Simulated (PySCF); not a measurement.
Compound: Se(GeH3)2.
Z-matrix (Å and degrees, PBE0-D3(BJ)/def2-SVP geometry), rows numbered from 1:
```
Se
Ge  1  2.3563
H   2  1.5355  1  105.92
H   2  1.5391  1  110.11  3  -119.70
H   2  1.5394  1  109.90  3   119.54
Ge  1  2.3562  2   95.25  3  -175.91
H   6  1.5358  1  105.86  2  -172.61
H   6  1.5391  1  110.15  2    67.86
H   6  1.5397  1  110.02  2   -53.12
```

The closed-shell ground state was solved at several levels (PySCF, density fitting, gas phase). Relativistic effects, spin–orbit coupling among them, are left out although an element past zinc is present.

```json
{"level": "PBE/pcJ-1 (pcSseg-1 on Ge, pcSseg-1 on Se)", "basis functions": "183", "total energy (Eh)": "-6557.5298", "HOMO (eV)": "-5.74", "LUMO (eV)": "-1.17", "gap (eV)": "4.57", "dipole (D)": "1.13"}
{"level": "B3LYP/pcSseg-1 (pcSseg-2 on Ge)", "basis functions": "197", "total energy (Eh)": "-6559.1738", "HOMO (eV)": "-6.59", "LUMO (eV)": "-0.67", "gap (eV)": "5.92", "dipole (D)": "1.10"}
{"level": "PBE0/pcSseg-1 (pcSseg-2 on Ge)", "basis functions": "197", "total energy (Eh)": "-6558.2102", "HOMO (eV)": "-6.84", "LUMO (eV)": "-0.44", "gap (eV)": "6.40", "dipole (D)": "1.21"}
{"level": "PBE/pcSseg-1 (pcSseg-2 on Ge)", "basis functions": "197", "total energy (Eh)": "-6558.0405", "HOMO (eV)": "-5.71", "LUMO (eV)": "-1.26", "gap (eV)": "4.45", "dipole (D)": "1.07"}
```

Task: What might B3LYP/def2-SVPD (165 basis functions) give for the same quantities?

Result: Total energy -6558.5157 Eh, HOMO -6.61 eV, LUMO -0.84 eV, gap 5.77 eV, dipole 1.12 D.

Task: Over all these levels, which gives the widest orbital gap and which the narrowest?

Result: PBE0/pcSseg-1 (pcSseg-2 on Ge) (global hybrid, 25 % exact exchange) has the widest, 6.40 eV, and PBE/pcSseg-1 (pcSseg-2 on Ge) (GGA) the narrowest, 4.45 eV. The two share the basis. From the narrowest to the widest the HOMO moves by -1.13 eV and the LUMO by +0.82 eV.

Task: In the pcSseg-1 (pcSseg-2 on Ge) basis, how does the gap go with the fixed share of exact exchange?

Result: PBE (0 %) 4.45 eV; B3LYP (20 %) 5.92 eV; PBE0 (25 %) 6.40 eV. Each rise in the share widens the gap here.

Task: How far do the dipole and the HOMO energy spread over the levels?

Result: The dipole runs from 1.07 to 1.21 D (mean 1.13 D) and the HOMO from -6.84 to -5.71 eV.

Timing: 5 timed runs behind this (inputs of 9 atoms) took 60 to 88 s of wall time each (median 75 s), on one thread of Intel Xeon at 2.5 GHz. Among them: B3LYP/pcSseg-1 Ge:pcSseg-2 NMR shielding, 60 s; TDDFT B3LYP/def2-SVPD, 73 s; PBE/pcSseg-1 Ge:pcSseg-2 NMR shielding, 81 s; PBE0/pcSseg-1 Ge:pcSseg-2 NMR shielding, 88 s. Each time covers all that its run computed. The hosts were shared, so the times are rough.
